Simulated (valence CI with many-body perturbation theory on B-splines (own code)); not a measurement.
Which ion has this spectrum?

A relativistic CI+MBPT calculation for an atom or ion with 66 electrons gives these levels (cm⁻¹):

```tsv
J	Parity	E	g
2	even	0	1.33
0	even	65986	
2	odd	1438193	1.05
0	odd	1457759	
1	odd	1466922	1.09
3	odd	1468862	1.08
4	odd	1863219	1.25
2	odd	1899478	1.23
3	odd	1972347	1.22
1	odd	1999667	1.07
1	even	2564698	1.50
2	even	2593018	1.16
2	even	2899880	0.78
0	even	2965593
```

The energies are calculated, and their last digits are not significant.

Question: Which is it?
A. Nh47+
B. Og52+
C. Mc49+
D. Fl48+

Answer: C. Mc49+, ground level (5s^2 5p1/2^2 5p3/2^2) J=2.

The calculation behind this took 9.2 min on one thread of Intel Xeon at 2.3 GHz. The host was shared with other jobs.
